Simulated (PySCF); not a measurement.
## Fm⁹²⁺: ionisation energy

Fm⁹²⁺ [He] 2s2 2p4 (3P) → Fm⁹³⁺ [He] 2s2 2p3 (4S), as a difference of total energies. Calculation: PySCF 2.14, in an even-tempered Gaussian basis (18 s from 84 bohr⁻², ratio 2.2; 13 p from 110 bohr⁻², ratio 2.2; 5 d from 410 bohr⁻², ratio 2.4; 5 f from 620 bohr⁻², ratio 2.4; 4 g from 930 bohr⁻², ratio 2.4); scalar relativity by spin-free X2C-1e. Correlated levels: nothing frozen; virtual orbitals above 40 to 60 times the deepest correlated orbital energy dropped. The calculations carry no spin-orbit coupling.

```
                 method  ionisation energy (eV)
                    UHF                 32990.7
                    LDA                 32976.5
                    PBE                 32995.3
                   PBE0                 32994.6
                 r2SCAN                 33000.3
                   MN15                 32981.2
                r2SCAN0                 32998.4
    MP2 (all electrons)                 32992.7
SCS-MP2 (all electrons)                 32992.9
```

Spin-orbit coupling is strong in these open shells (close to jj coupling). The scalar numbers leave it out and a first-order estimate fails, so it can dominate the gap to the real levels.

For this ion Breit and QED terms and the two-electron picture change, all absent here, outweigh the differences among the correlated methods.

For comparison: 31300 ± 400 eV (theoretical estimate listed by NIST; NIST Atomic Spectra Database, ionization energies).
